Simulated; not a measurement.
All-electron atom: Es6+ in [Xe] 4f14 5d9 5f8 6s2 6p6 (not the ground configuration). Calculated with a radial shooting solver on a logarithmic mesh with Libxc functionals: non-relativistic Kohn-Sham, PBE, spin-polarised, spherical densities, point nucleus; open shells are filled with parallel spins first (spin-orbit coupling, left out, can overturn this in heavy ions); relativity is left out, which matters for an element this heavy.

X-ray form factor f0, the Fourier transform of the density (f0(0) = 93):

sin(theta)/lambda (1/angstrom)  f0 (electrons)
0.05                                    92.241
0.1                                     90.070
0.15                                    86.771
0.2                                     82.729
0.25                                    78.336
0.3                                     73.920
0.4                                     65.797
0.5                                     59.007
0.6                                     53.363
0.8                                     44.412
1                                       37.731
1.25                                    31.492
1.5                                     26.453
2                                       18.745

The calculation behind this took 0.33 s of wall time on one thread (processor not recorded).
